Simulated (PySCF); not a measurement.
beryllium hydride (HBe), doublet, at a GFN2-xTB geometry (such geometries of metal compounds can be far from the true shape), with bond 1-2 at 2.0 times its length.

PySCF was given this input:
```python
from pyscf import gto, scf, dft

mol = gto.Mole()
mol.atom = '''
    Be    0.00000000    0.00000000   -1.57486538
    H     0.00000000    0.00000000    1.04991026
'''
mol.basis = '3-21g'
mol.spin = 1
mol.verbose = 4
mol.build()

mf = dft.UKS(mol)
mf.xc = 'blyp'
mf.kernel()
mf.analyze()
```

Question: What dipole moment does BLYP/3-21G run with PySCF give?

Answer: 0.75 D

Question: Give the nuclear repulsion energy at this geometry, which is the same for every functional and basis set.

Answer: 0.8064 Eh

Question: Estimate the number of basis functions that BLYP/3-21G returns for this input.

Answer: 11

The dipole moment belongs to the state on which the SCF converged, which isn't shown to be the lowest.
